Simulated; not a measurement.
C₇H₈CuN, triplet (typed; the unrestricted solution is spin-contaminated), at the geometry of the source list (the multiplicity is a formal guess); B3LYP/STO-3G.

The input:
Input:
```yaml
crystal:
  periodic: [false, false, false]
  atoms:
    - {symbol: Cu, position_ang: [-0.15700000, -0.05940000, -0.22970000]}
    - {symbol: C, position_ang: [-2.08770000, -0.64720000, -0.99490000]}
    - {symbol: C, position_ang: [-1.12710000, -1.60180000, -1.39060000]}
    - {symbol: C, position_ang: [-0.17370000, -0.95050000, -2.20060000]}
    - {symbol: C, position_ang: [-0.54490000, 0.40630000, -2.30600000]}
    - {symbol: C, position_ang: [-1.72780000, 0.59380000, -1.56120000]}
    - {symbol: H, position_ang: [-2.98270000, -0.84810000, -0.42900000]}
    - {symbol: H, position_ang: [-1.16110000, -2.65790000, -1.17820000]}
    - {symbol: H, position_ang: [0.64870000, -1.42200000, -2.71350000]}
    - {symbol: H, position_ang: [-0.05480000, 1.14980000, -2.91310000]}
    - {symbol: H, position_ang: [-2.29980000, 1.50530000, -1.50130000]}
    - {symbol: C, position_ang: [2.20380000, 0.85620000, 3.28850000]}
    - {symbol: N, position_ang: [1.44550000, 0.56290000, 2.16050000]}
    - {symbol: C, position_ang: [0.81160000, 0.31330000, 1.21620000]}
    - {symbol: H, position_ang: [2.13080000, 1.92260000, 3.50960000]}
    - {symbol: H, position_ang: [3.24720000, 0.59390000, 3.10520000]}
    - {symbol: H, position_ang: [1.82920000, 0.28290000, 4.13840000]}
basis:
  gaussian:
    orbitals: STO-3G
hamiltonian:
  xc: b3lyp
magnetization: {spin_polarized: true, initial_magnetization: 2}
```

Output, abridged:

```
Functional definition: B3LYP
835 factors; integrals over basis functions are off by at most 7.9e-4 eV
mean field evaluation 1: about -52171.8869 eV, gradient 2.0e2 eV
mean field evaluation 2: about -52444.3527 eV, gradient 1.3e2 eV
mean field evaluation 4: about -52816.3736 eV, gradient 1.2e2 eV
mean field evaluation 8: about -52816.3286 eV, gradient 1.2e2 eV
mean field evaluation 16: about -52894.2875 eV, gradient 2.3e-2 eV
mean field evaluation 32: about -52894.2957 eV, gradient 9.0e-3 eV
mean field evaluation 64: about -52894.2872 eV, gradient 3.2e-2 eV
mean field evaluation 96: about -52894.2956 eV, gradient 4.7e-4 eV
mean field -52894.29572908 eV, -1943.8295150023 hartree, gradient 4.5e-6 eV, S^2 2.267459; 7 other end points of the search recorded, 0 dependent functions left out
reference -52894.29600865 eV, -1943.8295252763 hartree; 44, 42 occupied and 22, 24 virtual orbitals, 835 factors
Total energy: -52894.29600865 eV, -1943.8295252763 hartree
```
